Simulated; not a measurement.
A set of 12 reactions (hydrogenolysis), with CCSD(T)/CBS values in kJ/mol:

```csv
reaction,ΔE
`OB([SiH3])C(F)Cl` + H₂ → `OB[SiH3]` + `FCCl`,-17.2
`CC(O)O[SiH3]` + H₂ → `CCO[SiH3]` + H₂O,-67.1
`Cl[SiH]1[SiH2]S1` + H₂ → `[SiH2]1[SiH2]S1` + HCl,74.3
`C=C([SiH3])CCl` + H₂ → `C=C(C)[SiH3]` + HCl,-81.4
`NB([SeH])CO` + H₂ → `NB[SeH]` + CH₃OH,-20.3
`C[SiH2][Te][SiH3]` + H₂ → `C[SiH2][TeH]` + SiH₄,46.0
`C[Si](O)(O)O` + H₂ → `C[SiH](O)O` + H₂O,98.9
`[F][Ga]([Cl])[Br]` + H₂ → `[F][GaH][Cl]` + HBr,92.6
`COB(Br)Br` + H₂ → `COBBr` + HBr,50.9
`[OH][Al]([SH])[CH2]F` + H₂ → `[OH][AlH][CH2]F` + H₂S,93.5
`C[NH][Al]([Cl])[Cl]` + H₂ → `C[NH][AlH][Cl]` + HCl,140.6
`O=C(O)[CH2][GeH3]` + H₂ → `O=C[CH2][GeH3]` + H₂O,6.6
```

Program: an electronic-structure code. Geometries: PBE0-D4/def2-TZVP. ΔE: electronic, gas phase. CBS: MP2 limit from def2 TZ/QZ plus the TZ coupled-cluster correction, frozen cores. This one scheme is used for every species. DFT in def2-TZVPP. B3LYP here is the variant with VWN-RPA as its local correlation; programs differ in this. def2 core potentials past Kr. For Br, Ga, Ge, Se, Te outer-core shells are correlated without core-valence functions, which leaves a few kJ/mol of doubt a bond. Scalar relativity is left out up to krypton. One conformer a species, not always the lowest.

(1) Give the mean, mean absolute and largest difference (level minus CCSD(T)/CBS, kJ/mol) for: r2SCAN-D4, B3LYP-D4, ωB97M-V, B2PLYP, r2SCAN, B3LYP, HF/def2-TZVPP, MP2/def2-TZVPP, SCS-MP2/def2-TZVPP, CCSD/def2-TZVPP, HF/def2-QZVPP, SCS-MP2/def2-QZVPP, HF/CBS(def2), MP2/CBS(def2). (Best estimate.)

The largest T1 diagnostic in the set is 0.014, for `OB[SiH3]` (customary mark 0.02).

CCSD(T)/CBS is a level of theory with its own doubt, and the functionals carry their triple-zeta basis error, so these figures describe this set and don't rank the functionals.

Answers

(1) Computed: 
| level | mean | mean absolute | largest |
| --- | --- | --- | --- |
| r2SCAN-D4 | 5.8 | 5.9 | 19.1 |
| B3LYP-D4 | 0.1 | 3.3 | 9.3 |
| ωB97M-V | 0.3 | 3.8 | 11.2 |
| B2PLYP | -4.0 | 5.1 | -12.2 |
| r2SCAN | 4.3 | 4.9 | 18.2 |
| B3LYP | -9.3 | 10.0 | -20.7 |
| HF/def2-TZVPP | -17.1 | 17.1 | -32.3 |
| MP2/def2-TZVPP | 4.9 | 4.9 | 8.1 |
| SCS-MP2/def2-TZVPP | -1.2 | 2.5 | -5.8 |
| CCSD/def2-TZVPP | -6.6 | 6.6 | -14.6 |
| HF/def2-QZVPP | -17.8 | 17.8 | -32.9 |
| SCS-MP2/def2-QZVPP | -0.3 | 1.7 | -4.8 |
| HF/CBS(def2) | -17.9 | 17.9 | -33.1 |
| MP2/CBS(def2) | 6.9 | 7.1 | 14.2 |

Wall-clock times of runs on species here (2 to 13 atoms): PBE0-D4/def2-TZVPP single point (32 runs), 0.05 to 7.5 s each; r2SCAN-D4/def2-TZVPP single point (32 runs), 0.2 to 12 s each; CCSD(T)/def2-QZVPP single point (8 runs), 0.15 to 87 s each; wB97M-V/def2-TZVPP single point (32 runs), 0.15 to 28 s each; PBE0-D4/def2-TZVP relaxation (31 runs), 0.15 to 96 s each; PBE0-D4/def2-TZVP vibrational analysis (26 runs), 0.15 s to 4.2 min each. They ran on 2 to 4 threads of various AMD EPYC, Arm Neoverse and Intel Xeon processors (where recorded). Some hosts were shared, so the times are rough. The program was a development build.
